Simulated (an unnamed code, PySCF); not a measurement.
C₂H₇AlCl₂OSi, singlet, at the geometry of the source list. Base run: CASSCF(4,3)/STO-3G (PySCF).

Here is a job for PySCF.
```python
from pyscf import gto, scf, mcscf
import numpy

mol = gto.Mole()
mol.atom = '''
    Si    2.536300    0.497600   -0.008600
    Cl    2.745200    2.355400   -0.748200
    Cl    3.365100   -0.828100   -1.274600
    O     0.970200    0.165500    0.149700
    Al   -0.708600   -0.146400    0.097300
    C    -1.060300   -2.101400    0.183700
    C    -1.771200    1.529800   -0.056100
    H     3.146100    0.404000    1.301700
    H    -0.518500   -2.614400   -0.619200
    H    -2.110500   -2.382500    0.102300
    H    -0.677400   -2.521000    1.121100
    H    -1.126100    2.332900   -0.425600
    H    -2.166000    1.861100    0.909300
    H    -2.624300    1.447500   -0.732700
'''
mol.basis = 'sto-3g'
mol.charge = 0
mol.spin = 0
mol.verbose = 3
mol.build()

mf = scf.RHF(mol)
mf.kernel()
mc = mcscf.CASSCF(mf, 3, 4)
mc.fix_spin_(ss=0.0)
mc.kernel()
occ = numpy.linalg.eigvalsh(mc.fcisolver.make_rdm1(mc.ci, mc.ncas, mc.nelecas))[::-1]
ss = mc.fcisolver.spin_square(mc.ci, mc.ncas, mc.nelecas)[0]
print('natural occupations', occ.round(4), ' <S^2>', round(ss, 4))
```

Programs used: unnamed code, PySCF; a row that names a program was run with it.

Each row names what was changed in the base input (with any setting that the change needs).

```json
[
 {"change": "base", "ΔE vs base (kcal/mol)": "0.000", "natural occupations": "2.00 1.99 0.01", "<S^2> of the state": "0.00", "outcome": "converged"},
 {"change": "orbitals = fixed (CASCI); correction = SC-NEVPT2", "ΔE vs base (kcal/mol)": "-130.5", "natural occupations": "2.00 2.00 0.00", "<S^2> of the state": "0.00", "outcome": "converged"},
 {"change": "state_average = 2 states", "ΔE vs base (kcal/mol)": "?", "natural occupations": "-", "<S^2> of the state": "-", "outcome": "converged"},
 {"change": "code = unnamed; correction = SC-NEVPT2, all electrons", "ΔE vs base (kcal/mol)": "-134.5", "natural occupations": "-", "<S^2> of the state": "-", "outcome": "converged"},
 {"change": "active space = 10 electrons, 8 orbitals", "ΔE vs base (kcal/mol)": "?", "natural occupations": "?", "<S^2> of the state": "0.00", "outcome": "converged"},
 {"change": "code = unnamed", "ΔE vs base (kcal/mol)": "?", "natural occupations": "-", "<S^2> of the state": "-", "outcome": "converged"},
 {"change": "active space = 8 electrons, 9 orbitals", "ΔE vs base (kcal/mol)": "-27.16", "natural occupations": "1.99 1.99 1.98 1.97 0.03 0.02 0.01 0.01 0.00", "<S^2> of the state": "0.00", "outcome": "converged"},
 {"change": "active space = 4 electrons, 6 orbitals", "ΔE vs base (kcal/mol)": "-", "natural occupations": "-", "<S^2> of the state": "-", "outcome": "not converged"},
 {"change": "solver = newton", "ΔE vs base (kcal/mol)": "0.000", "natural occupations": "2.00 1.99 0.01", "<S^2> of the state": "0.00", "outcome": "converged"},
 {"change": "correction = SC-NEVPT2", "ΔE vs base (kcal/mol)": "-131.3", "natural occupations": "2.00 1.99 0.01", "<S^2> of the state": "0.00", "outcome": "converged"},
 {"change": "conv_tol = 1e-5", "ΔE vs base (kcal/mol)": "0.000", "natural occupations": "2.00 1.99 0.01", "<S^2> of the state": "0.00", "outcome": "converged"}
]
```

**Question.** Some entries are withheld; supply them.

**Answer.** 
- state_average = 2 states, ΔE vs base (kcal/mol): 18.84
- active space = 10 electrons, 8 orbitals, ΔE vs base (kcal/mol): -19.13
- active space = 10 electrons, 8 orbitals, natural occupations: 2.00 1.99 1.99 1.98 1.98 0.02 0.02 0.01
- code = unnamed, ΔE vs base (kcal/mol): -1.71

Active orbitals are taken around the Fermi level unless the row says otherwise; CASSCF can end in different local minima, and two programs can end on different orbitals. State-averaged rows give the lowest state.
